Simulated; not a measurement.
Q: Bk4+, configuration [Rn] 5f7. Method: Dirac Kohn-Sham, PBE, spin-unpolarised, spherical densities, finite nucleus; open shells fill j = l - 1/2 first; Fermi nuclear charge, rms radius 5.82 fm (estimated from 0.836 A^(1/3) + 0.57 fm); computed with a radial shooting solver on a logarithmic mesh with Libxc functionals. Some entries of the table are withheld. Estimate them.

orbital  occ.  eigenvalue (eV)  <1/r> (bohr^-1)  r(max) (bohr)
1s1/2       2        -131744.1            135.0       0.007362
2s1/2       2        -25149.79            34.58        0.04472
2p1/2       2        -24330.08              (1)            (2)
2p3/2       4        -19334.11              (3)            (4)
3s1/2       2        -6489.072            12.50         0.1266
3p1/2       2        -6107.602            12.43         0.1167
3p3/2       4        -4940.567            9.677         0.1356
3d3/2       4        -4335.363            9.581         0.1039
3d5/2       6        -4106.032            9.058         0.1088
4s1/2       2        -1736.748            5.367         0.2809
4p1/2       2        -1560.488            5.262         0.2762
4p3/2       4        -1248.122            4.319         0.3123
4d3/2       4        -967.8671            4.144            (5)
4d5/2       6        -911.5172            3.960            (6)
4f5/2       6        -542.4509            3.713         0.2599
4f7/2       8        -527.1178            3.644         0.2642
5s1/2       2        -428.8642            2.421         0.5755
5p1/2       2        -357.3837            2.311         0.5887
5p3/2       4        -278.6840            1.955         0.6613
5d3/2       4              (7)            1.738         0.7043
5d5/2       6              (8)            1.666         0.7273
6s1/2       2         -96.6089            1.035          1.203
6p1/2       2         -74.6849           0.9309          1.297
6p3/2       4         -60.7971           0.7882          1.484
5f5/2       6         -47.8369            1.189         0.8753
5f7/2       1         -46.1606            1.161         0.8919

A: 
(1) 2p1/2 <1/r> (bohr^-1): 34.60
(2) 2p1/2 r(max) (bohr): 0.03138
(3) 2p3/2 <1/r> (bohr^-1): 24.24
(4) 2p3/2 r(max) (bohr): 0.04098
(5) 4d3/2 r(max) (bohr): 0.2992
(6) 4d5/2 r(max) (bohr): 0.3094
(7) 5d3/2 eigenvalue (eV): -173.4675
(8) 5d5/2 eigenvalue (eV): -161.6746

The run behind this needed 0.19 s of wall time on one thread (processor not recorded).
